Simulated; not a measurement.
Results of a calculation; reference values are marked as such.
Task: All-electron atom: the einsteinium ion Es3+ in [Rn] 5f8 7p2 (not the ground configuration). Code: a radial shooting solver on a logarithmic mesh with Libxc functionals. Model: Dirac Kohn-Sham, PBE, spin-unpolarised, spherical densities, finite nucleus; open shells fill j = l - 1/2 first; Fermi nuclear charge, rms radius 5.85 fm (estimated from 0.836 A^(1/3) + 0.57 fm). Some entries of the table are withheld. Estimate them.

orbital  occ.  eigenvalue (eV)  r(max) (bohr)  <1/r> (bohr^-1)
1s1/2       2        -138634.0       0.007067            140.5
2s1/2       2        -26680.47        0.04325            36.18
2p1/2       2        -25833.35        0.03013            36.24
2p3/2       4        -20284.65        0.04002            24.82
3s1/2       2        -6925.045         0.1226            13.04
3p1/2       2        -6529.117         0.1129              (1)
3p3/2       4        -5226.268         0.1323              (2)
3d3/2       4        -4600.892         0.1011            9.844
3d5/2       6        -4348.615         0.1062            9.283
4s1/2       2        -1872.156         0.2720            5.598
4p1/2       2        -1687.855         0.2671            5.494
4p3/2       4        -1335.741         0.3039            4.456
4d3/2       4        -1043.898         0.2906            4.283
4d5/2       6        -981.0232         0.3008            4.085
4f5/2       6        -596.5897         0.2515            3.844
4f7/2       8        -579.2348         0.2559            3.770
5s1/2       2        -464.7819         0.5543            2.538
5p1/2       2        -388.9149         0.5658            2.429
5p3/2       4        -298.2336         0.6390            2.035
5d3/2       4        -186.6191         0.6770            1.820
5d5/2       6        -173.0254         0.6998            1.743
6s1/2       2        -100.0424          1.148            1.094
6p1/2       2         -76.1269          1.231           0.9901
6p3/2       4         -59.5561          1.416           0.8300
5f5/2       6         -49.9833         0.8223            1.289
5f7/2       2         -47.8706         0.8377            1.258
7p1/2       2         -23.1136            (3)              (4)
7p3/2       0         -20.1485            (5)              (6)

Result: 
(1) 3p1/2 <1/r> (bohr^-1): 12.97
(2) 3p3/2 <1/r> (bohr^-1): 9.940
(3) 7p1/2 r(max) (bohr): 2.927
(4) 7p1/2 <1/r> (bohr^-1): 0.4036
(5) 7p3/2 r(max) (bohr): 3.309
(6) 7p3/2 <1/r> (bohr^-1): 0.3576

The run behind this took 0.2 s (wall time) on one thread (processor not recorded).
